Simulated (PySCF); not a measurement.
Compound: N-methylpyrrolidin-2-one, C5H9NO.
SMILES: `C1(N(C)CCC1)=O`

Theory: TDDFT CAM-B3LYP/def2-SVPD, vertical, gas phase, core orbitals frozen in the response (PySCF). The structure is a single PBE0-D3(BJ)/def2-SVP conformer in the gas phase; no vibrational or solvent corrections.

**Question.** List the vertical singlet excitations with oscillator strengths and describe the spectrum.

**Answer.** 

```json
{"state": "S1", "E (eV)": "5.85", "λ (nm)": "211.8", "f": "0.0008", "main configurations (H = HOMO, L = LUMO)": "H-1→L+2 (68%), H-1→L+1 (10%)"}
{"state": "S2", "E (eV)": "6.50", "λ (nm)": "190.8", "f": "0.026", "main configurations (H = HOMO, L = LUMO)": "H→L (89%)"}
{"state": "S3", "E (eV)": "7.04", "λ (nm)": "176.2", "f": "0.142", "main configurations (H = HOMO, L = LUMO)": "H→L+2 (50%), H-1→L (19%), H→L+1 (11%)"}
{"state": "S4", "E (eV)": "7.15", "λ (nm)": "173.4", "f": "0.111", "main configurations (H = HOMO, L = LUMO)": "H-1→L (56%), H→L+2 (16%), H-1→L+3 (11%)"}
{"state": "S5", "E (eV)": "7.45", "λ (nm)": "166.5", "f": "0.0095", "main configurations (H = HOMO, L = LUMO)": "H→L+1 (70%), H→L+2 (18%)"}
{"state": "S6", "E (eV)": "7.63", "λ (nm)": "162.5", "f": "0.0040", "main configurations (H = HOMO, L = LUMO)": "H→L+3 (83%)"}
{"state": "S7", "E (eV)": "7.93", "λ (nm)": "156.3", "f": "0.033", "main configurations (H = HOMO, L = LUMO)": "H→L+4 (90%)"}
{"state": "S8", "E (eV)": "7.99", "λ (nm)": "155.1", "f": "0.0052", "main configurations (H = HOMO, L = LUMO)": "H-1→L+1 (69%), H-1→L+2 (14%)"}
{"state": "S9", "E (eV)": "8.14", "λ (nm)": "152.3", "f": "0.013", "main configurations (H = HOMO, L = LUMO)": "H-1→L+3 (64%), H-1→L (16%)"}
{"state": "S10", "E (eV)": "8.41", "λ (nm)": "147.4", "f": "0.0031", "main configurations (H = HOMO, L = LUMO)": "H-1→L+4 (78%)"}
```

Triplets, Tamm–Dancoff:

```csv
state,E (eV),λ (nm),"main configurations (H = HOMO, L = LUMO)"
T1,5.27,235.5,"H→L+2 (68%), H→L+1 (11%)"
T2,5.45,227.7,"H-1→L+2 (70%), H-1→L+1 (11%)"
T3,6.39,194.1,H→L (88%)
T4,7.02,176.5,"H-1→L (70%), H-1→L+3 (19%)"
```

The lowest singlet lies at 5.85 eV (212 nm, ultraviolet) and is very weak; its leading configuration is HOMO-1→LUMO+2 (68%). The strongest level in the table is S3 at 7.04 eV (176 nm, f = 0.142). Löwdin shares by element: HOMO nitrogen 41%, oxygen 24%, carbon 14% or more (atoms not listed hold the other 21%); LUMO carbon 40% or more, hydrogen 9% or more (atoms not listed hold the other 51%). Orbital energies (eV): HOMO-3 -11.67, HOMO-2 -10.96, HOMO-1 -8.72, HOMO -8.34, LUMO 1.12, LUMO+1 1.67, LUMO+2 1.90. Of the 10 states listed, 5 reach f = 0.01 and none stays under 0.0005. The oscillator strengths of these states sum to 0.347; summed over the whole spectrum of an exact calculation they would give the number of electrons, 54 (Thomas–Reiche–Kuhn). All these states lie below the vertical ionisation energy of 9.05 eV (ΔSCF). The window holds the lowest 10 singlets.

The TDDFT CAM-B3LYP/def2-SVPD run behind this (16 atoms in its input) needed 4.9 min of wall time on one thread (processor not recorded).
